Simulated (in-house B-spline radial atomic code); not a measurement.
Configurations of Md⁺, with energies counted from [Rn] 5f13 7s1. Level of theory: Dirac-Hartree-Fock, average of configuration, Fermi nucleus of rms radius 5.89206 fm; calculated with an all-electron radial atomic-structure program (B-spline basis). Energies include first-order Breit, QED and recoil terms.

Occupations are held fixed; configurations that lie above the ionisation limit could autoionise.

```tsv
configuration	E - E(ref) (eV)	highest orbital	its <r> (bohr)
[Rn] 5f13 8s1	6.3902	8s1/2	7.841
[Rn] 5f13 6g1	10.168	6g7/2	21.99
[Rn] 5f12 7s1 9p1	13.206	9p3/2	16.05
[Rn] 5f12 7s1 10g1	15.214	10g7/2	69.92
[Xe] 4f14 5d10 5f13 6s2 6p5 7s1 7d1	34.459	7d5/2	8.068
[Xe] 4f14 5d10 5f13 6s2 6p5 7s1 8d1	36.225	8d5/2	14.26
[Xe] 4f14 5d10 5f13 5g1 6s2 6p5 7s1	36.683	5g7/2	13.73
[Xe] 4f14 5d9 5f13 6s2 6p6 7s2	150.05	7s1/2	3.405
[Xe] 4f14 5d9 5f13 6s2 6p6 7s1 10p1	161.1	10p3/2	23.83
```

Question: Order these further configurations by energy, lowest first.
A. [Rn] 5f14
B. [Rn] 5f12 7s1 8d1
C. [Rn] 5f13 9s1
D. [Rn] 5f12 6g1 7s1
E. [Xe] 4f14 5d9 5f13 6s2 6p6 7s1 9p1

Answer: A (2.5221 eV), C (8.6266 eV), B (13.103 eV), D (14.246 eV), E (160.26 eV).

Question: How far above the reference does [Rn] 5f12 7s1 11p1 lie?

Answer: 14.523 eV; its least bound orbital is 11p3/2 with <r> = 33.16 bohr.

Question: How far above the reference does [Rn] 5f12 7s2 lie?

Answer: 3.0137 eV; its least bound orbital is 7s1/2 with <r> = 3.412 bohr.

Question: How far above the reference does [Xe] 4f14 5d10 5f13 6s2 6p5 7s1 11g1 lie?

Answer: 38.411 eV; its least bound orbital is 11g7/2 with <r> = 85.66 bohr.

Cost: 20 timed runs behind this took 1.8 to 11 s of wall time each (median 4 s), on one thread (processor not recorded).
